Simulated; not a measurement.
The numbers below are computed, except where a source is named.
Ra+, configuration [Rn] 7p1 (not the ground configuration). Code: a radial shooting solver on a logarithmic mesh with Libxc functionals. Model: scalar-relativistic Kohn-Sham, r2SCAN, spin-polarised, spherical densities, finite nucleus; open shells are filled with parallel spins first (spin-orbit coupling, left out, can overturn this in heavy ions); meta-GGA in the generalised Kohn-Sham scheme; Fermi nuclear charge, rms radius 5.7211 fm.

Normalised radial functions P(r) = r R(r), r in bohr:

r           6s up  6s down  6p down
0.001521   0.0693   0.0693   0.0032
0.002498   0.0908   0.0907   0.0070
0.004069   0.1091   0.1090   0.0151
0.006682   0.1120   0.1119   0.0319
0.01089    0.0770   0.0770   0.0622
0.01788   -0.0172  -0.0172   0.1074
0.02936   -0.1409  -0.1408   0.1417
0.04782   -0.1496  -0.1494   0.0920
0.07853    0.0905   0.0904  -0.0936
0.1279     0.2285   0.2283  -0.1864
0.2101    -0.2020  -0.2018   0.1291
0.3422    -0.1825  -0.1823   0.2138
0.562      0.4975   0.4969  -0.3547
0.9229    -0.1728  -0.1726  -0.1070
1.503     -0.9269  -0.9257   0.7242
2.469     -0.4619  -0.4627   0.6448
4.022     -0.0536  -0.0563   0.1587
6.604     -0.0011  -0.0008   0.0079
10.76     0.0000  0.0000   0.0000
17.67     0.0000  0.0000   0.0000

6s up: eigenvalue -42.853 eV, 5 radial nodes at r = 0.0166, 0.0678, 0.174, 0.387, 0.859 bohr, <r> = 1.68 bohr, 90 % of the charge inside 2.40 bohr. 6s down: eigenvalue -42.797 eV, 5 radial nodes at r = 0.0166, 0.0678, 0.174, 0.387, 0.859 bohr, <r> = 1.68 bohr, 90 % of the charge inside 2.40 bohr. 6p down: eigenvalue -23.943 eV, 4 radial nodes at r = 0.0631, 0.180, 0.419, 0.979 bohr, <r> = 2.06 bohr, 90 % of the charge inside 2.98 bohr.

Time and hardware: the calculation behind this took 0.29 s of wall time on one thread (processor not recorded).
